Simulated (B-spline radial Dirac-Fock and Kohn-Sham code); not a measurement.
Two-hole binding energies of Pa⁵⁺

System: Pa⁵⁺, [Xe] 4f14 5d10 6s2 6p6, inside a Watson sphere of charge -5 and radius 1.8 Å (a model of the Madelung potential; inside it an electron's potential energy is raised by 40.0 eV).

Model: relaxed Dirac-Fock hole states (ΔSCF) with Breit and QED corrections and a finite nucleus. Program: a radial atomic solver. U is the two-hole binding energy less the two single-hole energies, the effective repulsion of the holes after relaxation. Each two-hole energy is an average over J within one jj subconfiguration.

| holes | E(a) (eV) | E(b) (eV) | E(ab) (eV) | U (eV) |
| --- | --- | --- | --- | --- |
| 1s⁻¹ 2p3/2⁻¹ | 112617.4 | 16755.2 | 129818.9 | 446.3 |
| 1s⁻¹ 3p3/2⁻¹ | 112617.4 | 4206.1 | 116972.8 | 149.3 |
| 1s⁻¹ 3d3/2⁻¹ | 112617.4 | 3635.7 | 116398.0 | 144.9 |
| 2s⁻¹ 2p1/2⁻¹ | 21138.8 | 20337.7 | ? | ? |
| 2p1/2⁻² | 20337.7 | 20337.7 | 41096.4 | 421.1 |
| 2p1/2⁻¹ 2p3/2⁻¹ | 20337.7 | 16755.2 | 37428.2 | 335.3 |
| 2p1/2⁻¹ 3s⁻¹ | 20337.7 | 5397.7 | 25869.9 | 134.6 |
| 2s⁻¹ 3p3/2⁻¹ | 21138.8 | 4206.1 | 25468.8 | 123.9 |
| 2s⁻¹ 3d5/2⁻¹ | 21138.8 | 3468.6 | 24740.7 | 133.3 |
| 2p3/2⁻¹ 3d5/2⁻¹ | 16755.2 | 3468.6 | 20355.2 | 131.4 |
| 4d3/2⁻² | 776.6 | 776.6 | 1595.6 | 42.3 |
| 4d3/2⁻¹ 4d5/2⁻¹ | 776.6 | 736.6 | 1555.8 | 42.5 |
| 4f7/2⁻² | 382.5 | 382.5 | 807.7 | 42.7 |
| 5d5/2⁻² | 114.8 | 114.8 | 250.5 | 20.9 |

Q: Give the missing two-hole energy and U.

A: E(ab) = 41784.7 eV and U = 308.2 eV.

Values without a named source are computed, but for edge energies of neutral atoms, which are taken from tables.
